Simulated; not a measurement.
`FC[CH](F)[SnH3]` and `N[CH](F)[SnH3]` differ in one atom or group.

PBE0-D4/def2-TZVP geometries, multiplicity 1. Each molecule was computed in one conformer, which needn't be the lowest.

Elements past krypton have def2 core potentials.

```
                             property  `FC[CH](F)[SnH3]`
    HOMO energy (PBE/def2-TZVPP) / eV              -6.85
   HOMO energy (PBE0/def2-TZVPP) / eV              -8.21
HOMO energy (ωB97M-V/def2-TZVPP) / eV             -10.41
 HOMO–LUMO gap (PBE0/def2-TZVPP) / eV               8.14
  HOMO energy (B3LYP/def2-TZVPP) / eV              -8.01
  HOMO–LUMO gap (PBE/def2-TZVPP) / eV               6.03
```

Question: Give the same properties after the change, and the shifts. (Estimate.)

Answer: Computed: 
```tsv
property	`N[CH](F)[SnH3]`	shift
HOMO energy (PBE/def2-TZVPP) / eV	-6.37	0.48
HOMO energy (PBE0/def2-TZVPP) / eV	-7.72	0.49
HOMO energy (ωB97M-V/def2-TZVPP) / eV	-9.95	0.46
HOMO–LUMO gap (PBE0/def2-TZVPP) / eV	7.91	-0.23
HOMO energy (B3LYP/def2-TZVPP) / eV	-7.52	0.49
HOMO–LUMO gap (PBE/def2-TZVPP) / eV	5.83	-0.20
```

With PBE0 the HOMO rises by 0.49 eV and the LUMO rises by 0.26 eV, so the gap narrows by about 0.23 eV. PBE moves the HOMO by 0.48 eV and ωB97M-V by 0.46 eV.

B3LYP here is the variant with VWN-RPA as its local correlation; programs differ in this.

Positive LUMOs are unbound, so they and the gaps depend on the basis.

Wall-clock times of runs on species here (10 to 11 atoms): PBE0-D4/def2-TZVPP single point (2 runs), 2.3 to 3.1 s each; wB97M-V/def2-TZVPP single point (2 runs), 8.5 to 12 s each; PBE0-D4/def2-TZVP relaxation (2 runs), 28 to 45 s each. They ran on 4 threads of Arm Neoverse V1 or Arm Neoverse V2. The hosts were shared, and the program was a development build.
